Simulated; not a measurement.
Isolated molecules relaxed with PBE0-D4/def2-TZVP; ΔE leaves out vibrations. CCSD(T)/CBS is the MP2 limit (def2-TZVPP, def2-QZVPP) plus CCSD(T) − MP2 in def2-TZVPP, frozen cores. This one scheme is used for every species. DFT in def2-TZVPP. For Se outer-core shells are correlated without core-valence functions, which leaves a few kJ/mol of doubt a bond. Scalar relativity is left out up to krypton. Each species was taken in one conformer, which may not be the lowest.

`P[SiH2][SeH]` + `OCF` → `FCO[SiH2][SeH]` + PH₃  (cleavage of the Si–P bond)

`P[SiH2][SeH]`:

Z-matrix (Å, degrees):
```
Si
Se 1 2.282
P 1 2.247 2 109.8
H 1 1.485 2 110.7 3 -119.8
H 1 1.485 2 110.7 3 119.8
H 2 1.470 1 93.9 3 179.8
H 3 1.421 1 93.5 2 46.9
H 3 1.421 1 93.5 2 -47.0
```

`OCF`:

```xyz
6

O     0.249    0.140    1.043
C    -0.211    0.119   -0.246
F    -0.580   -1.158   -0.621
H     1.105   -0.297    1.082
H     0.540    0.448   -0.974
H    -1.102    0.748   -0.284
```

`FCO[SiH2][SeH]`:

Cartesian coordinates in Å:
```
F 0.503 1.749 -1.330
C -0.525 1.398 -0.485
O -0.786 0.053 -0.584
Si 0.274 -1.163 -0.224
Se 1.282 -0.876 1.793
H -1.416 1.946 -0.798
H -0.213 1.673 0.529
H -0.559 -2.382 -0.243
H 1.392 -1.228 -1.192
H 0.047 -1.171 2.533
```

PH₃:

Z-matrix (Å, degrees):
```
P
H 1 1.420
H 1 1.420 2 93.1
H 1 1.420 2 93.1 3 93.3
```

| level | ΔE (kJ/mol) |
| --- | --- |
| PBE | -53.3 |
| CCSD/def2-TZVPP | -76.2 |

Problem. What does CCSD(T)/CBS give? (An estimate is asked.)

Solution. The calculation gave: -70.7 kJ/mol. The listed levels differ from it by 17.4, -5.5 kJ/mol.

Largest T1 diagnostic among the species: 0.013.

From PBE to PBE0 (25 % exact exchange), in def2-TZVPP and without D4, ΔE moves by −3.7 kJ/mol. In def2-TZVPP, CCSD(T) changes the Hartree–Fock value by +14.7 kJ/mol (the triples alone add +2.5 kJ/mol) and MP2 changes it by +14.3 kJ/mol.

CCSD(T)/CBS has its own doubt, a few kJ/mol and more with outer-core shells, so smaller differences from it don't rank the levels.

Wall times of runs on species here (4 to 10 atoms): PBE0-D4/def2-TZVPP single point (4 runs), 0.65 to 4.5 s each on 2 to 4 threads; CCSD(T)/def2-QZVPP single point, 10 s on 2 threads; PBE0-D4/def2-TZVP relaxation (4 runs), 2.5 to 40 s each on 2 to 4 threads; MP2/def2-QZVPP single point (3 runs), 4.3 to 23 s each on 2 to 4 threads; PBE0-D4/def2-TZVP vibrational analysis (3 runs), 8.5 s to 2.6 min each on 2 threads; CCSD(T)/def2-TZVPP single point (4 runs), 1 s to 2.4 min each on 2 to 4 threads. They ran on Arm Neoverse V1 or Intel Xeon at 2.6 GHz (where recorded). Some hosts were shared with other jobs. The program was a development build.
